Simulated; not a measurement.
Dispersion coefficients C6 (hartree bohr^6) between ground-configuration atoms and ions, from the Casimir-Polder integral (3/pi) of alpha_A(iw) alpha_B(iw). All-electron calculation, scalar-relativistic Kohn-Sham, LDA (Slater exchange, VWN5 correlation), spin-polarised, spherical densities, finite nucleus; open shells are filled with parallel spins first (spin-orbit coupling, left out, can overturn this in heavy ions); Fermi nuclear charge, rms radius of each element as measured or else 0.836 A^(1/3) + 0.57 fm. Program: a radial shooting solver on a logarithmic mesh with Libxc functionals. Response by self-consistent Sternheimer equations with the Hartree and adiabatic LDA kernel, the relativistic mass of each level held fixed and spin-orbit coupling left out. For heavy and open-shell atoms this level of theory can miss by tens of per cent.

| C6 | Ho+ | Te | Co | Pb | Be3+ | Hg+ |
|---|---|---|---|---|---|---|
| Ho+ | 483.3 |  |  |  |  |  |
| Te | 446.1 | 447.2 |  |  |  |  |
| Co | 440.0 | 416.3 | 405.6 |  |  |  |
| Pb | 604.2 | 577.7 | 556.5 | 766.8 |  |  |
| Be3+ | 0.4211 | 0.4613 | 0.3674 | 0.5561 | 0.001762 |  |
| Hg+ | 232.5 | 241.7 | 216.0 | 304.9 | 0.3285 | 138.5 |

Static polarisabilities (bohr^3): Ho+ ([Xe] 4f11 6s1) 60.61, Te ([Kr] 4d10 5s2 5p4) 40.68, Co ([Ar] 3d7 4s2) 49.21, Pb ([Hg] 6p2) 66.72, Be3+ (1s1) 0.01894, Hg+ ([Xe] 4f14 5d10 6s1) 18.25. The combination rule 2 Ca Cb / ((alpha_b/alpha_a) Ca + (alpha_a/alpha_b) Cb) gives 439.6 for Co-Ho+, against 440.0 from the integral.

Run times: 6 timed runs behind this took 0.13 to 3.8 s of wall time each (median 3.1 s), on one thread (processor not recorded).
